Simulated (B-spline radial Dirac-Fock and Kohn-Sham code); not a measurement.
Core and valence levels of At⁷⁹⁺

System: astatine as At⁷⁹⁺ in the configuration [He] 2s2 2p2; nuclear rms radius 5.5391 fm (A = 210).

Calculated with a B-spline atomic structure program, using Dirac-Fock energy differences between relaxed states, corrected for Breit and QED terms. Correlation energy is missing from these numbers. Energies are counted from the vacuum level.

All terms are in eV, carry their sign (relaxation lowers the binding energy) and add up to the binding energy; ⟨r⟩ is the mean radius of the orbital in the initial state.

```tsv
subshell	−ε (Koopmans)	relaxation	Breit	QED	binding energy	⟨r⟩ (bohr)
1s	106092.2	-13.11	-302.16	-195.90	105581.1	0.015
2s	26036.0	-1.25	-35.04	-33.27	25966.4	0.062
2p	23830.3	-1.41	-35.02	-4.07	23789.8	0.059
```

For the deepest level, K (1s), the Breit terms make up -0.286 % of the binding energy, QED -0.186 % and orbital relaxation -0.012 %.

Going to the tabulated ground configuration of the next ion removes an electron from L2,3 (2p), computed at 23789.8 eV. NIST lists 25580 ± 140 eV as the ionisation energy of this species (theoretical), +1790.24 eV from the computed value. Where a p, d or f shell is open in either ion the computed value averages over both j values and all terms, while the table refers to the lowest levels; that difference holds spin-orbit splitting (largest in heavy or highly charged ions), term energies where several electrons share open shells, and correlation, and it can reach 10 % or more.
